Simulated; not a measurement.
Values are calculated unless marked as measured or tabulated.
The nuclear charge of the bismuth ion Bi+ is varied continuously with 82 electrons held in [Hg] 6p2. Code: a radial shooting solver on a logarithmic mesh with Libxc functionals. Model: scalar-relativistic Kohn-Sham, BLYP, spin-polarised, spherical densities, point nucleus; open shells are filled with parallel spins first (spin-orbit coupling, left out, can overturn this in heavy ions). By the Hellmann-Feynman theorem dE/dZ = E(electron-nucleus)/Z, the electronic potential at the nucleus. The scalar-relativistic energy here is not variational (the density holds large components alone), so the two differ by a part that grows with Z.

[
 {"Z": "82.6", "E (hartree)": "-21270.6332", "E(electron-nucleus)/Z (hartree)": "-643.347", "HOMO": "6p", "e(HOMO) (eV)": "-8.336", "<r> HOMO (bohr)": "2.966"},
 {"Z": "82.8", "E (hartree)": "-21400.8586", "E(electron-nucleus)/Z (hartree)": "-645.817", "HOMO": "6p", "e(HOMO) (eV)": "-10.038", "<r> HOMO (bohr)": "2.873"},
 {"Z": "83", "E (hartree)": "-21531.5910", "E(electron-nucleus)/Z (hartree)": "-648.289", "HOMO": "6p", "e(HOMO) (eV)": "-11.811", "<r> HOMO (bohr)": "2.790"},
 {"Z": "83.2", "E (hartree)": "-21662.8313", "E(electron-nucleus)/Z (hartree)": "-650.766", "HOMO": "6p", "e(HOMO) (eV)": "-13.653", "<r> HOMO (bohr)": "2.715"},
 {"Z": "83.4", "E (hartree)": "-21794.5803", "E(electron-nucleus)/Z (hartree)": "-653.246", "HOMO": "6p", "e(HOMO) (eV)": "-15.559", "<r> HOMO (bohr)": "2.647"},
 {"Z": "83.6", "E (hartree)": "-21926.8389", "E(electron-nucleus)/Z (hartree)": "-655.730", "HOMO": "6p", "e(HOMO) (eV)": "-17.527", "<r> HOMO (bohr)": "2.585"},
 {"Z": "83.8", "E (hartree)": "-22059.6081", "E(electron-nucleus)/Z (hartree)": "-658.219", "HOMO": "6p", "e(HOMO) (eV)": "-19.554", "<r> HOMO (bohr)": "2.528"},
 {"Z": "84", "E (hartree)": "-22192.8889", "E(electron-nucleus)/Z (hartree)": "-660.712", "HOMO": "6p", "e(HOMO) (eV)": "-21.639", "<r> HOMO (bohr)": "2.475"}
]

The central difference of E at Z = 83 is -654.932 hartree, to compare with the third column; the second derivative is -12.7 hartree.

Run times: 8 timed runs behind this needed 0.32 s of wall time each, on one thread (processor not recorded).
